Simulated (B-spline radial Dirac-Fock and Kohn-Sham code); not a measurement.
## Compton profile of U⁸⁹⁺

System: the U⁸⁹⁺ ion in the configuration [He] 2s1.

Method: the impulse approximation on Dirac-Fock densities. Computed with a B-spline atomic structure program. pz is in atomic units of momentum; subshell profiles are per electron, for a selection of subshells; open shells are spread over both j values by their weights.

| pz | J total | J 1s1/2 | J 2s1/2 |
| --- | --- | --- | --- |
| 0 | 0.04006 | 0.00739 | 0.0253 |
| 1.3 | 0.03994 | 0.00738 | 0.0252 |
| 1.9 | 0.03980 | 0.00738 | 0.0250 |
| 2.7 | 0.03954 | 0.00737 | 0.0248 |
| 4 | 0.03893 | 0.00735 | 0.0242 |
| 5.7 | 0.03782 | 0.00732 | 0.0232 |
| 8.2 | 0.03564 | 0.00725 | 0.0211 |
| 12 | 0.03150 | 0.00711 | 0.0173 |
| 17 | 0.02563 | 0.00684 | 0.0119 |
| 25 | 0.01792 | 0.00628 | 0.00535 |
| 36 | 0.01217 | 0.00535 | 0.00146 |
| 52 | 0.008597 | 0.00396 | 0.000670 |
| 75 | 0.005349 | 0.00238 | 0.000592 |
| 110 | 0.002402 | 0.00106 | 0.000289 |

J(0) = 0.04006. The 2s1/2 subshell gives the largest part, 63 %.

Mean momentum ⟨p⟩ by subshell (a.u.): 1s1/2 112, 2s1/2 41.7.
